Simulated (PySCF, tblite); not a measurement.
Isomers of C6H12F2Si. All values are computed: GFN2-xTB (tblite) harmonic vibrations without scaling, gas phase. The method is semi-empirical: single wavenumbers can be off by several per cent or more. Modes of hydrogen on silicon can be 10 to 20 % off. One conformer each.

Electronic energies: PBE0/pcSseg-1 single points on the GFN2-xTB geometries (PySCF, gas phase).

| SMILES | electronic energy, lowest = 0 (kcal/mol) |
| --- | --- |
| CC(C)[Si@H](F)C/C=C/F | 43.4 |
| CCC[C@@H]([SiH3])/C(F)=C/F | 97.1 |
| CC(C)[C@H]([SiH3])/C(F)=C/F | 97.2 |
| CCC[Si@@H](F)C/C=C/F | 42.7 |
| C=C(C)[C@@H](C)C[SiH](F)F | 0.0 |
| C[C@@H](C[SiH3])C1[C@H](F)[C@H]1F | 101.6 |

How do GFN2-xTB zero-point energies change the relative energies?

| SMILES | ZPE (kcal/mol) | of it from modes above 1550 cm⁻¹ | electronic (kcal/mol) | with ZPE, lowest = 0 (kcal/mol) | lowest mode (cm⁻¹) | rings |
| --- | --- | --- | --- | --- | --- | --- |
| C=C(C)[C@@H](C)C[SiH](F)F | 104.7 | 53.5 | 0.0 | 0.0 | 28 | 0 |
| CCC[Si@@H](F)C/C=C/F | 104.1 | 53.1 | 42.7 | 42.1 | 18 | 0 |
| CC(C)[Si@H](F)C/C=C/F | 104.0 | 53.3 | 43.4 | 42.7 | 19 | 0 |
| CCC[C@@H]([SiH3])/C(F)=C/F | 101.2 | 51.0 | 97.1 | 93.6 | 40 | 0 |
| CC(C)[C@H]([SiH3])/C(F)=C/F | 101.1 | 51.2 | 97.2 | 93.6 | 46 | 0 |
| C[C@@H](C[SiH3])C1[C@H](F)[C@H]1F | 101.5 | 48.5 | 101.6 | 98.4 | 44 | 1 |

The zero-point energies span 3.6 kcal/mol, from `CC(C)[C@H]([SiH3])/C(F)=C/F` to `C=C(C)[C@@H](C)C[SiH](F)F`. The order is unchanged, ties at the printed digit aside.

And how do the electronic energies of GFN2-xTB itself compare?

`C=C(C)[C@@H](C)C[SiH](F)F` 0.0; `CCC[Si@@H](F)C/C=C/F` 48.3; `CC(C)[Si@H](F)C/C=C/F` 49.0; `CCC[C@@H]([SiH3])/C(F)=C/F` 82.9; `CC(C)[C@H]([SiH3])/C(F)=C/F` 81.8; `C[C@@H](C[SiH3])C1[C@H](F)[C@H]1F` 81.3 kcal/mol, lowest = 0. Against the energies above, taken from the same isomer `C=C(C)[C@@H](C)C[SiH](F)F`, the largest difference is 20.3 kcal/mol.

What do entropy and thermal enthalpy add at 298.15 K and 1 bar (rigid rotor, harmonic oscillator, one conformer each)?

```csv
SMILES,point group,symmetry number,S (cal/(mol K)),H − H(0) (kcal/mol),ZPE + H − H(0) − TS (kcal/mol)
C=C(C)[C@@H](C)C[SiH](F)F,C1,1,110.3,8.16,80.0
CCC[C@@H]([SiH3])/C(F)=C/F,C1,1,109.8,8.21,76.7
CC(C)[C@H]([SiH3])/C(F)=C/F,C1,1,108.0,8.18,77.0
C[C@@H](C[SiH3])C1[C@H](F)[C@H]1F,C1,1,105.3,7.72,77.8
```

Not tabulated: `CCC[Si@@H](F)C/C=C/F` (lowest mode only 18 cm⁻¹); `CC(C)[Si@H](F)C/C=C/F` (lowest mode only 19 cm⁻¹).

Wall time of the runs with 21 atoms in the input: PBE0/pcSseg-1 NMR shielding in PySCF (6 runs), 41 to 78 s each. They ran on one thread of various Arm Neoverse processors. The hosts were shared with other jobs.
